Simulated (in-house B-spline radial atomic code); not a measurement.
Ionisation energies along the 6-electron series, configuration 1s2 2s2 2p1/2(2), as differences of self-consistent energies. Dirac energy differences include first-order Breit, QED and recoil terms. NIST's values go from ground level to ground level; the uncertainty of those that are theory runs from under 0.1 % in few-electron ions to several per cent in heavy many-electron ones. Computed with a B-spline radial code for spherical atoms: Dirac-Hartree-Fock, jj configuration that fills j = l - 1/2 first, finite nuclei.

A number in brackets counts the electrons of a j subshell.

| ion | configuration after | ionisation energy (eV) | IE/(q+1)² (eV) | -ε less Coulomb ΔSCF (eV) | Breit and QED recoil part (eV) | tabulated value (eV) | computed minus tabulated (eV) |
| --- | --- | --- | --- | --- | --- | --- | --- |
| At79+ | [He] 2s2 2p1/2(1) | 25577.0 | 3.9964 | 1.8957 | -69.448 | 25580 | -3 |
| Rn80+ | [He] 2s2 2p1/2(1) | ? | ? | ? | ? | ? | ? |
| Fr81+ | [He] 2s2 2p1/2(1) | 27062.7 | 4.0248 | 1.9498 | -76.177 | 27060 | 3 |
| Ra82+ | [He] 2s2 2p1/2(1) | ? | ? | ? | ? | ? | ? |
| Ac83+ | [He] 2s2 2p1/2(1) | 28611.8 | 4.055 | 2.0083 | -83.496 | 28610 | 2 |
| Th84+ | [He] 2s2 2p1/2(1) | 29411.0 | 4.0707 | 2.0394 | -87.395 | 29410 | 1 |

(1) Fill in the row of Rn80+.

(2) Fill in the row of Ra82+.

Answers

(1) ionisation energy (eV): 26312.1; IE/(q+1)² (eV): 4.0104; -ε less Coulomb ΔSCF (eV): 1.9222; Breit and QED recoil part (eV): -72.742; tabulated value (eV): 26310; computed minus tabulated (eV): 2.

(2) ionisation energy (eV): 27829.1; IE/(q+1)² (eV): 4.0396; -ε less Coulomb ΔSCF (eV): 1.9785; Breit and QED recoil part (eV): -79.76; tabulated value (eV): 27830; computed minus tabulated (eV): -1.

Cost: 12 timed runs behind this needed 0.08 to 0.25 s of wall time each (median 0.12 s), on one thread (processor not recorded).
